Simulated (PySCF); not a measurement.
Al(Cl)2(OH)(MeCN) (C2H4AlCl2NO), SMILES N#CC.[Cl][Al]([OH])[Cl] (of its parts, which are bonded in the computed structure), neutral, multiplicity 1.

Coordinates come from a PBE-D3(BJ)/def2-SVP optimisation. One conformer was computed; it need not be the lowest.

Two levels are set side by side: PBE/def2-TZVP (PySCF) and B3LYP/def2-TZVP (PySCF). Same geometry, gas phase. Differences are taken from unrounded values.

```csv
quantity,B3LYP,PBE,PBE minus B3LYP
orbital gap (eV),5.92,3.88,-2.03
highest occupied level (eV),-7.58,-6.34,1.23
lowest empty level (eV),-1.66,-2.46,-0.80
dipole moment (D),8.37,8.24,-0.14
mean polarisability (bohr³),79.6,83.7,4.1
```

PBE's occupied levels lie high since its potential decays too fast outside the molecule; exact exchange lowers them and widens the gap. Loosely held outer electrons make PBE densities more polarisable. Differences between two approximate levels are no errors against the true value.

Rough cost on one machine, each run with all the roots and properties that it gave: B3LYP against PBE within a factor of 2.
